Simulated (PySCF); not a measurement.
GaH5O3, neutral, multiplicity 1. Atoms are numbered in the order given.

```xyz
9

Ga     0.3118     0.3660     0.0000
H      1.7438     0.9819     0.0000
O     -0.7261     0.2313     1.4834
H     -0.4451     0.7337     2.2521
O     -0.7261     0.2313    -1.4834
H     -0.4451     0.7337    -2.2521
O      0.2283    -1.7470     0.0000
H     -0.3641    -1.7592    -0.7748
H     -0.3641    -1.7592     0.7748
```
Charge 0, spin multiplicity 1.

Geometry: PBE0-D3(BJ)/def2-SVP. The structure was generated by enumeration; whether it is a known compound was not checked. The values are those of a single conformer.

Level of theory: PBE/def2-TZVP (PySCF).

Atomic charges (e):

```
atom  meta-Löwdin  Löwdin  Mulliken    IAO
----  -----------  ------  --------  -----
Ga1             ?   -0.09      0.42   0.85
H2          -0.09   -0.09     -0.08  -0.16
O3              ?   -0.23     -0.58  -0.78
H4              ?    0.16      0.30   0.35
O5              ?   -0.23     -0.58  -0.78
H6              ?    0.16      0.30   0.35
O7          -0.56   -0.05     -0.47  -0.60
H8           0.37    0.19      0.35   0.38
H9           0.37    0.19      0.35   0.38
```

Question: Fill in the missing entries. (An estimate is asked for; the answer gives what the named calculation found.)

Answer: 
- Ga1, meta-Löwdin: 0.72
- O3, meta-Löwdin: -0.74
- H4, meta-Löwdin: 0.33
- O5, meta-Löwdin: -0.74
- H6, meta-Löwdin: 0.33
